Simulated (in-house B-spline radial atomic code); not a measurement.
Orbital energies and mean radii along the 45-electron series, configuration [Kr] 4d9. The effective charge is n√(-2ε), a non-relativistic measure. Computed with an all-electron radial atomic-structure program (B-spline basis): Dirac-Hartree-Fock, average of the configuration, finite nuclei.

| ion | Z | energy of 3p3/2 (Eh) | mean radius of 3p3/2 (bohr) | energy of 4p3/2 (Eh) | mean radius of 4p3/2 (bohr) | energy of 3d5/2 (Eh) | mean radius of 3d5/2 (bohr) | effective charge of 3p3/2 |
| --- | --- | --- | --- | --- | --- | --- | --- | --- |
| Hg35+ | 80 | -157.93 | 0.18449 | -67.586 | 0.39615 | -137.54 | 0.16541 | 53.317 |
| Tl36+ | 81 | ? | ? | ? | ? | ? | ? | ? |
| Pb37+ | 82 | -170.32 | 0.17882 | -73.82 | 0.38198 | -148.87 | 0.16029 | 55.369 |
| Bi38+ | 83 | ? | ? | ? | ? | ? | ? | ? |
| Po39+ | 84 | -183.2 | 0.17347 | -80.327 | 0.36875 | -160.64 | 0.15547 | 57.425 |
| At40+ | 85 | -189.83 | 0.1709 | -83.682 | 0.36246 | -166.7 | 0.15316 | 58.454 |

(1) Fill in the row of Tl36+.

(2) Fill in the row of Bi38+.

(3) How does the screening of 3p3/2 change?

Results:

(1) energy of 3p3/2 (Eh): -164.06; mean radius of 3p3/2 (bohr): 0.18162; energy of 4p3/2 (Eh): -70.669; mean radius of 4p3/2 (bohr): 0.38894; energy of 3d5/2 (Eh): -143.15; mean radius of 3d5/2 (bohr): 0.16281; effective charge of 3p3/2: 54.343.

(2) energy of 3p3/2 (Eh): -176.7; mean radius of 3p3/2 (bohr): 0.17611; energy of 4p3/2 (Eh): -77.04; mean radius of 4p3/2 (bohr): 0.37525; energy of 3d5/2 (Eh): -154.7; mean radius of 3d5/2 (bohr): 0.15784; effective charge of 3p3/2: 56.397.

(3) Z less the effective charge goes from 26.68 at Z = 80 to 26.55 at Z = 85; as the effective charge is taken from the energy by the non-relativistic formula, relativistic binding enters this too.

Run times: 6 timed runs behind this needed 0.6 to 0.8 s of wall time each (median 0.75 s), on one thread (processor not recorded).
